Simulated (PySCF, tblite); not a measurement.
C3H7F3N2.
Atom-mapped SMILES: `[NH2:1][CH2:2][C@@H:3]([NH2:4])[C:5]([F:6])([F:7])[F:8]` (hydrogens: H9, H10 on N1; H11, H12 on C2; H13 on C3; H14, H15 on N4)

Structure optimised with GFN2-xTB, isolated species.

Problem. What internal coordinates does the optimisation give?

Solution. 
| bond | length (bohr) | order |
| --- | --- | --- |
| N1–C2 | 2.745 | single |
| C2–C3 | 2.920 | single |
| C3–N4 | 2.732 | single |
| C3–C5 | 2.882 | single |
| C5–F6 | 2.541 | single |
| C5–F7, C5–F8 | 2.530 | single |
| N1–H9, N1–H10 | 1.916 | single |
| C2–H11 | 2.068 | single |
| C2–H12 | 2.081 | single |
| C3–H13 | 2.074 | single |
| N4–H14, N4–H15 | 1.918 | single |

Bonds in one row agree within 0.02 bohr and their mean is given. Orders are formal, as drawn. A selection of angles:
| angle | degrees |
| --- | --- |
| N1–C2–C3 | 108.1 |
| C2–C3–N4 | 114.1 |
| C2–C3–C5 | 109.5 |
| N4–C3–C5 | 108.5 |
| C3–C5–F6 | 111.9 |
| C3–C5–F7 | 113.0 |
| F6–C5–F7 | 106.5 |
| F7–C5–F8 | 106.8 |
| H9–N1–C2 | 110.4 |
| H10–N1–C2 | 110.4 |
| H14–N4–C3 | 108.6 |
| H15–N4–C3 | 110.4 |

Torsions: N1–C2–C3–N4 56° (synclinal); C2–C3–C5–F6 57° (synclinal).

N4 (primary amine nitrogen) is pyramidal (angles 110.4°, 108.6° and 107.6°, sum 326.6°, 0.39 Å off the plane of its three neighbours). N1 (primary amine nitrogen) is pyramidal (angles 110.4°, 110.4° and 107.8°, sum 328.6°, 0.37 Å off the plane of its three neighbours). Of the pairs four or more bonds apart, N1···H14 is among the closest relative to their van der Waals radii: 2.48 Å, 90 % of the sum of Bondi's values.

Point group: C1 (no symmetry element, even within 0.4 Å). Its GFN2-xTB frequencies are all real (lowest 62 cm⁻¹). The numbers are those of one conformer (H–N1–C2–C3 -173° and 68°, N1–C2–C3–N4 56°, C2–C3–N4–H -54° and 64°). 2 starts were optimised and ended at 0.00 and 3.46 kcal/mol (GFN2-xTB); the lowest of these is shown.

All values are computed, not measured.

Run time: one of the runs behind this, the PBE0/pcSseg-1 NMR shielding run (15 atoms in its input), needed 22 s on one thread (processor not recorded).
